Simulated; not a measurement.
Input (PBE0/def2-TZVP):

Input:
```yaml
crystal:
  periodic: [false, false, false]
  atoms:
    - {symbol: C, position_ang: [-1.97981384, 0.31345445, 0.08106135]}
    - {symbol: C, position_ang: [-0.59520771, 0.33550821, 0.22445860]}
    - {symbol: C, position_ang: [0.41655720, -0.47129340, -0.27200996]}
    - {symbol: C, position_ang: [1.87146543, -0.19567638, -0.05193242]}
    - {symbol: H, position_ang: [-2.60393903, 1.02062362, 0.61400246]}
    - {symbol: H, position_ang: [-2.48447479, -0.44772868, -0.50777386]}
    - {symbol: H, position_ang: [-0.22722236, 1.15471460, 0.85683163]}
    - {symbol: H, position_ang: [0.16332696, -1.30682459, -0.92435528]}
    - {symbol: H, position_ang: [1.99224342, 0.62843535, 0.66328125]}
    - {symbol: H, position_ang: [2.44082811, 0.10710347, -0.95719285]}
    - {symbol: H, position_ang: [2.44123108, -1.04828114, 0.36574115]}
basis:
  gaussian:
    orbitals: def2-TZVP
hamiltonian:
  xc: {name: PBE0}
total_charge: -1
```

End of the output:

```
WARN dft: RAYON_NUM_THREADS=4 ignored (pool sized by the plan → 4); use --threads N
Functional definition: PBE0
integrals: 0.06 GiB planned
1028 factors; their error is unknown
mean field: 0.69 GiB planned
mean field evaluation 1: about -4250.9985 eV, gradient 4.8e1 eV
mean field evaluation 2: about -4247.7895 eV, gradient 5.8e1 eV
mean field evaluation 4: about -4256.8124 eV, gradient 3.4e0 eV
mean field evaluation 8: about -4256.8320 eV, gradient 4.7e-1 eV
mean field evaluation 16: about -4256.8323 eV, gradient 4.6e-5 eV
mean field -4256.83232658 eV, -156.4357026172 hartree, gradient 4.6e-5 eV, S^2 0.000000; 0 other end points of the search recorded, 0 dependent functions left out
reference -4256.83235794 eV, -156.4357037697 hartree; 16, 16 occupied and 150, 150 virtual orbitals, 1028 factors
Total energy: -4256.83235794 eV, -156.4357037697 hartree
```
